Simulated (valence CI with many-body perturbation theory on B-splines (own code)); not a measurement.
**Energy levels of Hs76+**

Calculated by relativistic CI+MBPT: four valence electrons over a frozen Dirac-Fock core [Ar] 3d10, a basis of 9 s, 9 p, 8 d, 6 f, 3 g, 1 h functions for each j, with the one-electron correlation potential Σ1, the two-electron term Σ2, the three-electron term Σ3, Breit, model QED; selected CI, second order for the rest, scaled by the run's own slope (own B-spline code, finite nucleus).

The last digits are not significant, and no measured levels were compared; by estimate large intervals hold to a few tenths of a per cent, small ones and those within an open d or f shell to about a per cent.

Levels 1 to 33 of 33, with energies above the lowest level, (4s^2 4p1/2^2) J=0. "Leading %" is the weight of the configuration and term that name the level; weights of strongly mixed levels are sums over their largest components and can fall short, so below about 35 % the name and the second component can differ from the true leading terms, or belong to a minority configuration. In the jj column 3d3/2^4 stands for four electrons in 3d with j = 3/2.

| No. | Configuration | Term | J | E (× 10³ cm⁻¹) | Leading % | Second component | g | Leading jj |
| --- | --- | --- | --- | --- | --- | --- | --- | --- |
| 1 | 4s2 4p2 | 3P | 0 | 0.00 | 67 | 32 % 4s2 4p2 1S |  | 4s^2 4p1/2^2 (100 %) |
| 2 | 4s2 4p2 | 3P | 1 | 6146.8 | 100 |  | 1.489 | 4s^2 4p1/2 4p3/2 (100 %) |
| 3 | 4s2 4p2 | 1D | 2 | 6200.8 | 66 | 34 % 4s2 4p2 3P | 1.155 | 4s^2 4p1/2 4p3/2 (100 %) |
| 4 | 4s 4p3 | 3P° | 2 | 7749.6 | 49 | 24 % 4s 4p3 5S° | 1.499 | 4s 4p1/2^2 4p3/2 (99 %) |
| 5 | 4s 4p3 | 1P° | 1 | 7938.6 | 30 | 28 % 4s 4p3 3D° | 1.118 | 4s 4p1/2^2 4p3/2 (94 %) |
| 6 | 4s2 4p 4d | 3F° | 2 | 8396.4 | 75 | 20 % 4s2 4p 4d 1D° | 0.750 | 4s^2 4p1/2 4d3/2 (100 %) |
| 7 | 4s2 4p 4d | 3D° | 1 | 8668.5 | 48 | 30 % 4s2 4p 4d 1P° | 0.841 | 4s^2 4p1/2 4d3/2 (94 %) |
| 8 | 4s2 4p 4d | 3P° | 2 | 9684.8 | 48 | 35 % 4s2 4p 4d 3D° | 1.279 | 4s^2 4p1/2 4d5/2 (99 %) |
| 9 | 4s2 4p 4d | 3F° | 3 | 9703.6 | 47 | 30 % 4s2 4p 4d 1F° | 1.099 | 4s^2 4p1/2 4d5/2 (100 %) |
| 10 | 4s 4p2 4d | 3D | 1 | 10017 | 48 | 34 % 4s 4p2 4d 5F | 0.470 | 4s 4p1/2^2 4d3/2 (100 %) |
| 11 | 4s 4p2 4d | 3D | 2 | 10076 | 30 | 15 % 4s 4p2 4d 5F | 1.103 | 4s 4p1/2^2 4d3/2 (99 %) |
| 12 | 4s 4p2 4d | 3D | 3 | 11270 | 38 | 16 % 4s 4p2 4d 5D | 1.327 | 4s 4p1/2^2 4d5/2 (98 %) |
| 13 | 4s 4p2 4d | 3D | 2 | 11381 | 26 | 24 % 4s 4p2 4d 3F | 1.039 | 4s 4p1/2^2 4d5/2 (99 %) |
| 14 | 4s2 4p 4f | 3G | 3 | 12055 | 73 | 19 % 4s2 4p 4f 1F | 0.812 | 4s^2 4p1/2 4f5/2 (100 %) |
| 15 | 4s2 4p 4f | 3F | 2 | 12141 | 44 | 31 % 4s2 4p 4f 1D | 0.890 | 4s^2 4p1/2 4f5/2 (96 %) |
| 16 | 4s2 4p2 | 3P | 2 | 12404 | 64 | 33 % 4s2 4p2 1D | 1.304 | 4s^2 4p3/2^2 (96 %) |
| 17 | 4s2 4p 4f | 3D | 3 | 12480 | 53 | 30 % 4s2 4p 4f 3F | 1.193 | 4s^2 4p1/2 4f7/2 (99 %) |
| 18 | 4s2 4p 4f | 3G | 4 | 12486 | 42 | 32 % 4s2 4p 4f 1G | 1.072 | 4s^2 4p1/2 4f7/2 (100 %) |
| 19 | 4s2 4p2 | 1S | 0 | 12520 | 67 | 32 % 4s2 4p2 3P |  | 4s^2 4p3/2^2 (99 %) |
| 20 | 4s 4p2 4f | 3F° | 2 | 13678 | 45 | 30 % 4s 4p2 4f 5G° | 0.656 | 4s 4p1/2^2 4f5/2 (98 %) |
| 21 | 4s 4p2 4f | 3F° | 3 | 13700 | 28 | 14 % 4s 4p2 4f 3G° | 1.056 | 4s 4p1/2^2 4f5/2 (96 %) |
| 22 | 4s 4p3 | 3D° | 2 | 13821 | 48 | 48 % 4s 4p3 5S° | 1.542 | 4s 4p1/2 4p3/2^2 (98 %) |
| 23 | 4s 4p3 | 3D° | 3 | 13958 | 96 |  | 1.309 | 4s 4p1/2 4p3/2^2 (96 %) |
| 24 | 4s 4p3 | 3P° | 0 | 14020 | 95 | 5 % 4s2 4p 4d 3P° |  | 4s 4p1/2 4p3/2^2 (95 %) |
| 25 | 4s 4p2 4f | 3F° | 4 | 14079 | 40 | 17 % 4s 4p2 4f 5D° | 1.244 | 4s 4p1/2^2 4f7/2 (100 %) |
| 26 | 4s 4p2 4f | 3F° | 3 | 14134 | 25 | 23 % 4s 4p2 4f 3G° | 1.013 | 4s 4p1/2^2 4f7/2 (99 %) |
| 27 | 4s 4p3 | 3P° | 1 | 14138 | 37 | 23 % 4s 4p3 3S° | 1.302 | 4s 4p1/2 4p3/2^2 (95 %) |
| 28 | 4s 4p3 | 1D° | 2 | 14148 | 70 | 14 % 4s 4p3 3D° | 1.081 | 4s 4p1/2 4p3/2^2 (92 %) |
| 29 | 4s 4p3 | 3S° | 1 | 14170 | 31 | 29 % 4s 4p3 3P° | 1.327 | 4s 4p1/2 4p3/2^2 (99 %) |
| 30 | 4s2 4p 4d | 3D° | 2 | 14773 | 49 | 20 % 4s2 4p 4d 1D° | 1.049 | 4s^2 4p3/2 4d3/2 (91 %) |
| 31 | 4s2 4p 4d | 3F° | 3 | 14789 | 50 | 38 % 4s2 4p 4d 1F° | 1.066 | 4s^2 4p3/2 4d3/2 (98 %) |
| 32 | 4s2 4p 4d | 3P° | 0 | 14800 | 95 | 5 % 4s 4p3 3P° |  | 4s^2 4p3/2 4d3/2 (95 %) |
| 33 | 4s2 4p 4d | 3P° | 1 | 14801 | 53 | 37 % 4s2 4p 4d 3D° | 1.082 | 4s^2 4p3/2 4d3/2 (95 %) |

The ionisation energy to 4s2 4p 2P°_1/2 of the next ion comes out as 6842.3 eV (NIST: 6840 ± 110 eV (theoretical)). All 33 levels together are meant to be complete up to 15380 × 10³ cm⁻¹.

Cost: the calculation behind this took 38 s on one thread of Arm Neoverse V2. The host was shared, so the time is rough.
